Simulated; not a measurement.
Reactions of F$_{2}$GeH$_{6}$N$_{2}$Si, SMILES `[NH2][GeH2][Si](N)(F)F`.

Calculated with an electronic-structure code (gas phase, PBE0-D4/def2-TZVP geometries, no zero-point term in ΔE). CCSD(T)/CBS is the MP2 limit (def2-TZVPP, def2-QZVPP) plus CCSD(T) − MP2 in def2-TZVPP, frozen cores. This one scheme is used for every species. DFT in def2-TZVPP. For Ge outer-core shells are correlated without core-valence functions, which leaves a few kJ/mol of doubt a bond. Scalar relativity is left out up to krypton. One conformer a species, not always the lowest.

```tsv
reaction	CCSD(T)/CBS(def2) (kJ/mol)
`[NH2][GeH2][Si](N)(F)F` + H–F → `[NH2][GeH2][F]` + `N[SiH](F)F`	-77
`[NH2][GeH2][Si](N)(F)F` + `N[SiH2]OCO` → `N[SiH2]O[Si](N)(F)F` + `[NH2][GeH2][CH2]O`	-177
`[NH2][GeH2][Si](N)(F)F` + `C[SiH](N)O` → `N[Si](O)(F)F` + `C[SiH](N)[GeH2][NH2]`	?
`[NH2][GeH2][Si](N)(F)F` + `OB(O)[SiH3]` → `[NH2][GeH2][B](O)O` + `N[Si](F)(F)[SiH3]`	-9
`[NH2][GeH2][Si](N)(F)F` + `N[SiH2]O[SiH](N)F` → `[NH2][GeH2][O][SiH](N)F` + `N[SiH2][Si](N)(F)F`	82
`[NH2][GeH2][Si](N)(F)F` + `FCS[SiH3]` → `[NH2][GeH2][S]CF` + `N[Si](F)(F)[SiH3]`	?
`[NH2][GeH2][Si](N)(F)F` + `F[SiH3]` → `[NH2][GeH2][SiH2]F` + `N[SiH](F)F`	?
`[NH2][GeH2][Si](N)(F)F` + hydrogen peroxide → `[NH2][GeH2][OH]` + `N[Si](O)(F)F`	-499
`[NH2][GeH2][Si](N)(F)F` + HCl → `N[Si](F)(F)Cl` + `[NH2][GeH3]`	-98
```

Q: Fill in the missing values. (Best estimate.)

A: the program gave: `[NH2][GeH2][Si](N)(F)F` + `C[SiH](N)O` → `N[Si](O)(F)F` + `C[SiH](N)[GeH2][NH2]`: -19.3 kJ/mol; `[NH2][GeH2][Si](N)(F)F` + `FCS[SiH3]` → `[NH2][GeH2][S]CF` + `N[Si](F)(F)[SiH3]`: +3.4 kJ/mol; `[NH2][GeH2][Si](N)(F)F` + `F[SiH3]` → `[NH2][GeH2][SiH2]F` + `N[SiH](F)F`: -3.3 kJ/mol.

Largest T1 diagnostic: 0.014, for `OB(O)[SiH3]`.

Wall-clock times of runs on species here (2 to 15 atoms): PBE0-D4/def2-TZVPP single point (25 runs), 0.15 to 8.5 s each on 2 to 4 threads, plus one NVIDIA H100 GPU for 6 of the runs; PBE0-D4/def2-TZVP vibrational analysis (14 runs), 1.2 s to 2.5 min each on 2 to 4 threads. They ran on various AMD EPYC and Arm Neoverse processors (where recorded). Some hosts and some GPUs were shared, so the times are rough. The program was a development build.
